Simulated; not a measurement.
Question: The nobelium ion No2+, [Rn] 5f14. Method: non-relativistic Kohn-Sham, exchange-only B88, spin-polarised, spherical densities, point nucleus; computed with a radial shooting solver on a logarithmic mesh with Libxc functionals. Every spin shell is full or empty, so the densities are truly spherical. Functionals are evaluated on that one density, not self-consistently. Rank these orbital-free kinetic functionals by their error against the exact value of the orbitals, and give that value: Thomas-Fermi, von Weizsacker, TF + vW, TF + vW/5, LC94, APBEK, revAPBEK, Perdew 92, Thakkar, Pearson, LKT, PG1, DePristo-Kress, Ernzerhof.

Answer: Exact: 32789.4 hartree. From best to worst, with 100 (|E| - |E exact|)/|E exact| (equal figures are ties): LC94 +0.04, APBEK +0.06, revAPBEK +0.18, DePristo-Kress -0.19, Ernzerhof -0.45, Perdew 92 -0.63, Pearson -0.76, Thakkar -0.84, TF + vW/5 +2.26, Thomas-Fermi -4.26, PG1 +11.30, LKT +14.53, TF + vW +28.35, von Weizsacker -67.39.

The calculation behind this took 0.3 s (wall time) on one thread (processor not recorded).
